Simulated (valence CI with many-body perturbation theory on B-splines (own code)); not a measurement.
**Ds⁴⁺: E2, M1 decay**

Computed by relativistic CI+MBPT: six valence electrons over a frozen Dirac-Fock core [Rn] 5f14, radial functions for each j: 7 s, 7 p, 8 d, 6 f, 4 g, 1 h, with the one-electron correlation potential Σ1, the two-electron term Σ2, the three-electron term Σ3, Breit, model QED; selected CI, second order for the rest, scaled by the run's own slope (own B-spline code, finite nucleus).

No measured spectrum was set against this ion. As an estimate, terms of the open shell hold to 2 to 4 % of their energy, and close levels can change places; different configurations can be misplaced against each other by 1,000 to 8,000 cm⁻¹. Among the levels kept, up to 1700 cm⁻¹ of a level comes from second order outside the variational space, and about a tenth of that is noise between levels of different J, which matters for small intervals. Only levels of the ground parity were solved; by the run's estimate the other parity begins above the list, which can be wrong where configurations are misplaced. The start configuration was taken from a lighter ion of the sequence.

Lines 1 to 50 of 119 in falling wavelength, among levels below 44284 cm⁻¹, chosen from the decays that carry over 1 % of a level's rate. Wavelengths and rates use the calculated energies, so an error of 2000 cm⁻¹ moves a line at 3881 nm by 78 % and its rate by three times that or more. Electric multipoles are in the length gauge, E1 and E2 with the static RPA response of the core. S is in atomic units (e²a₀⁴ for E2 and M2, e²a₀⁶ for E3), for M1 in squared Bohr magnetons. Weak lines are less certain than strong ones. Lines between different terms over intervals too small for the method are left out, as are lines whose strength nearly cancels. Where a level lies close to another of its J and parity, the split of strength between their lines is uncertain. The highest levels of a list are the least certain.

Levels are named by their leading jj configuration (3d3/2^4 stands for four electrons in 3d with j = 3/2), which in mixed levels can hold well under half, so a name can repeat and another be missing. Letters in brackets count levels of one name in rising energy.

| λ vac (nm) | Upper | Lower | Type | A (s⁻¹) | S (a.u.) |
| --- | --- | --- | --- | --- | --- |
| 3881 | (6d3/2^3 6d5/2^3) J=6 | (6d3/2^3 6d5/2^3) J=5 | M1 | 9.78e-02 | 2.75e+00 |
| 2849 | (6d3/2^4 6d5/2^2) J=2 | (6d3/2^4 6d5/2^2) J=4 | E2 | 3.97e-06 | 3.32e-01 |
| 2163 | (6d3/2^3 6d5/2^2 7s) J=5 | (6d3/2^3 6d5/2^2 7s) J=4 [a] | M1 | 1.35e+00 | 5.56e+00 |
| 1799 | (6d3/2^4 6d5/2 7s) J=3 | (6d3/2^4 6d5/2^2) J=4 | M1 | 2.08e-01 | 3.14e-01 |
| 1658 | (6d3/2^4 6d5/2^2) J=0 | (6d3/2^4 6d5/2^2) J=2 | E2 | 9.83e-04 | 1.10e+00 |
| 1510 | (6d3/2^3 6d5/2^3) J=4 [b] | (6d3/2^3 6d5/2^3) J=3 [c] | M1 | 1.57e+00 | 1.80e+00 |
| 1482 | (6d3/2^3 6d5/2^3) J=5 | (6d3/2^3 6d5/2^3) J=4 [a] | M1 | 2.77e+00 | 3.68e+00 |
| 1448 | (6d3/2^3 6d5/2^3) J=2 [c] | (6d3/2^3 6d5/2^3) J=2 [b] | M1 | 1.75e+00 | 9.87e-01 |
| 1431 | (6d3/2^3 6d5/2^2 7s) J=4 [b] | (6d3/2^3 6d5/2^2 7s) J=3 [a] | M1 | 1.81e+00 | 1.77e+00 |
| 1355 | (6d3/2^3 6d5/2^2 7s) J=3 [a] | (6d3/2^3 6d5/2^3) J=2 [a] | M1 | 5.72e+00 | 3.69e+00 |
| 1344 | (6d3/2^3 6d5/2^3) J=1 [a] | (6d3/2^4 6d5/2^2) J=0 | M1 | 7.37e+00 | 1.99e+00 |
| 1223 | (6d3/2^3 6d5/2^3) J=3 [c] | (6d3/2^3 6d5/2^3) J=3 [b] | M1 | 3.04e+00 | 1.44e+00 |
| 1179 | (6d3/2^3 6d5/2^2 7s) J=1 | (6d3/2^3 6d5/2^3) J=2 [b] | M1 | 8.34e+00 | 1.52e+00 |
| 1061 | (6d3/2^3 6d5/2^2 7s) J=6 | (6d3/2^3 6d5/2^3) J=6 | M1 | 3.98e-01 | 2.29e-01 |
| 946.5 | (6d3/2^3 6d5/2^3) J=3 [a] | (6d3/2^4 6d5/2 7s) J=3 | M1 | 8.71e+00 | 1.92e+00 |
| 937.6 | (6d3/2^3 6d5/2^3) J=3 [c] | (6d3/2^4 6d5/2 7s) J=2 | M1 | 6.12e+00 | 1.31e+00 |
| 917.0 | (6d3/2^3 6d5/2^2 7s) J=3 [b] | (6d3/2^3 6d5/2^3) J=3 [c] | M1 | 4.30e+00 | 8.60e-01 |
| 895.7 | (6d3/2^3 6d5/2^2 7s) J=4 [b] | (6d3/2^3 6d5/2^3) J=3 [c] | M1 | 1.05e+01 | 2.52e+00 |
| 885.4 | (6d3/2^3 6d5/2^3) J=1 [b] | (6d3/2^4 6d5/2 7s) J=2 | M1 | 8.30e+00 | 6.40e-01 |
| 881.4 | (6d3/2^3 6d5/2^3) J=2 [a] | (6d3/2^3 6d5/2^3) J=1 [a] | M1 | 1.35e+01 | 1.71e+00 |
| 864.8 | (6d3/2^3 6d5/2^3) J=4 [b] | (6d3/2^3 6d5/2^3) J=5 | M1 | 4.97e+00 | 1.07e+00 |
| 855.5 | (6d3/2^3 6d5/2^3) J=3 [c] | (6d3/2^3 6d5/2^3) J=4 [a] | M1 | 3.49e+00 | 5.67e-01 |
| 849.3 | (6d3/2^3 6d5/2^2 7s) J=4 [a] | (6d3/2^3 6d5/2^3) J=3 [b] | M1 | 1.68e+01 | 3.44e+00 |
| 832.9 | (6d3/2^3 6d5/2^2 7s) J=6 | (6d3/2^3 6d5/2^3) J=5 | M1 | 1.46e-01 | 4.06e-02 |
| 819.7 | (6d3/2^3 6d5/2^3) J=2 [a] | (6d3/2^3 6d5/2^3) J=3 [a] | M1 | 7.51e+00 | 7.66e-01 |
| 793.0 | (6d3/2^3 6d5/2^2 7s) J=1 | (6d3/2^3 6d5/2^3) J=2 [a] | M1 | 4.47e+00 | 2.48e-01 |
| 792.7 | (6d3/2^3 6d5/2^3) J=3 [a] | (6d3/2^4 6d5/2^2) J=2 | M1 | 2.57e+01 | 3.32e+00 |
| 771.9 | (6d3/2^3 6d5/2^2 7s) J=2 | (6d3/2^3 6d5/2^3) J=3 [b] | M1 | 5.01e+00 | 4.27e-01 |
| 759.7 | (6d3/2^3 6d5/2^2 7s) J=5 | (6d3/2^3 6d5/2^3) J=5 | M1 | 5.98e-01 | 1.07e-01 |
| 742.4 | (6d3/2^3 6d5/2^3) J=1 [a] | (6d3/2^4 6d5/2^2) J=2 | M1 | 9.87e+01 | 4.49e+00 |
| 708.7 | (6d3/2^3 6d5/2^2 7s) J=3 [b] | (6d3/2^3 6d5/2^3) J=2 [a] | M1 | 4.17e+00 | 3.85e-01 |
| 700.2 | (6d3/2^3 6d5/2^3) J=4 [a] | (6d3/2^4 6d5/2 7s) J=3 | M1 | 3.37e+00 | 3.86e-01 |
| 675.8 | (6d3/2^3 6d5/2^3) J=4 [b] | (6d3/2^3 6d5/2^3) J=3 [b] | M1 | 1.60e+00 | 1.65e-01 |
| 673.8 | (6d3/2^3 6d5/2^2 7s) J=3 [a] | (6d3/2^4 6d5/2 7s) J=2 | M1 | 8.91e-01 | 7.07e-02 |
| 658.8 | (6d3/2^3 6d5/2^3) J=1 [b] | (6d3/2^3 6d5/2^3) J=1 [a] | M1 | 1.91e+01 | 6.09e-01 |
| 654.1 | (6d3/2^3 6d5/2^2 7s) J=4 [a] | (6d3/2^3 6d5/2^3) J=4 [a] | M1 | 7.69e+00 | 7.18e-01 |
| 653.4 | (6d3/2^4 6d5/2 7s) J=2 | (6d3/2^4 6d5/2 7s) J=3 | M1 | 1.15e+01 | 5.93e-01 |
| 649.2 | (6d3/2^3 6d5/2^3) J=3 [c] | (6d3/2^3 6d5/2^3) J=3 [a] | M1 | 3.28e+00 | 2.33e-01 |
| 647.4 | (6d3/2^3 6d5/2^2 7s) J=2 | (6d3/2^4 6d5/2 7s) J=2 | M1 | 1.24e+02 | 6.23e+00 |
| 646.3 | (6d3/2^3 6d5/2^3) J=2 [b] | (6d3/2^3 6d5/2^3) J=1 [a] | M1 | 8.55e+00 | 4.28e-01 |
| 630.3 | (6d3/2^3 6d5/2^2 7s) J=3 [a] | (6d3/2^3 6d5/2^3) J=4 [a] | M1 | 4.45e+00 | 2.89e-01 |
| 624.9 | (6d3/2^3 6d5/2^3) J=2 [c] | (6d3/2^3 6d5/2^3) J=3 [b] | M1 | 4.83e+00 | 2.18e-01 |
| 620.2 | (6d3/2^3 6d5/2^3) J=3 [a] | (6d3/2^4 6d5/2^2) J=4 | M1 | 8.31e+01 | 5.14e+00 |
| 612.5 | (6d3/2^3 6d5/2^3) J=2 [b] | (6d3/2^3 6d5/2^3) J=3 [a] | M1 | 4.00e+01 | 1.70e+00 |
| 576.3 | (6d3/2^4 6d5/2 7s) J=2 | (6d3/2^4 6d5/2^2) J=2 | M1 | 2.37e+00 | 8.40e-02 |
| 563.0 | (6d3/2^3 6d5/2^3) J=0 | (6d3/2^3 6d5/2^3) J=1 [a] | M1 | 5.85e+01 | 3.87e-01 |
| 562.0 | (6d3/2^3 6d5/2^3) J=3 [b] | (6d3/2^4 6d5/2 7s) J=3 | M1 | 7.43e+01 | 3.42e+00 |
| 546.1 | (6d3/2^3 6d5/2^3) J=4 [b] | (6d3/2^3 6d5/2^3) J=4 [a] | M1 | 3.05e+00 | 1.66e-01 |
| 531.8 | (6d3/2^4 7s^2) J=0 | (6d3/2^4 6d5/2 7s) J=2 | E2 | 3.61e+00 | 1.37e+01 |
| 524.1 | (6d3/2^3 6d5/2^2 7s) J=3 [b] | (6d3/2^3 6d5/2^3) J=3 [b] | M1 | 4.98e+00 | 1.86e-01 |

The run behind this took 45 min on one thread of Intel Xeon at 2.3 GHz. The host was shared with other jobs.
